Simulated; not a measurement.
`[CH3][Al]([NH2])[AlH2]` → `[CH2]` (triplet) + `[NH2][AlH][AlH2]`  (formal loss of a carbene)

Computed with an electronic-structure code on PBE0-D4/def2-TZVP structures; ΔE is electronic, products minus reactants. CCSD(T)/CBS adds triple-zeta CCSD(T) − MP2 to the extrapolated MP2 energy (def2 sets, frozen cores). This one scheme is used for every species. Functionals use def2-TZVPP. Triplets are unrestricted, without spin–orbit coupling. One conformer a species, not always the lowest.

CCSD(T)/CBS gives +4.96 eV.

Task: Another level gave +3.36 eV. Which?
A. BHLYP/def2-TZVPP
B. LC-ωPBE/def2-TZVPP
C. r2SCAN/def2-TZVPP
D. HF/def2-TZVPP

Result: D. HF/def2-TZVPP 3.36, r2SCAN 4.74, BHLYP 4.67, LC-ωPBE 4.84 eV.

Largest T1 diagnostic among the species: 0.012.

From PBE to PBE0 (25 % exact exchange), in def2-TZVPP and without D4, ΔE moves by −0.09 eV. Leaving LDA and LC-ωPBE aside and taking each functional with its dispersion term where it has one, the values, not all of them listed here, spread over 0.33 eV, from r2SCAN0-D4 to ωB97X-V. LDA lies +0.72 eV from PBE without D4.

CCSD(T)/CBS has its own doubt, a few kJ/mol and more with outer-core shells, so smaller differences from it don't rank the levels.

Wall times of runs on species here (3 to 11 atoms): LC-wPBE/def2-TZVPP single point (3 runs), 0.55 to 3.3 s each; PBE0-D4/def2-TZVP vibrational analysis (3 runs), 1.9 s to 2.6 min each. They ran on 2 threads of various AMD EPYC and Arm Neoverse processors. The hosts were shared with other jobs. The program was a development build.
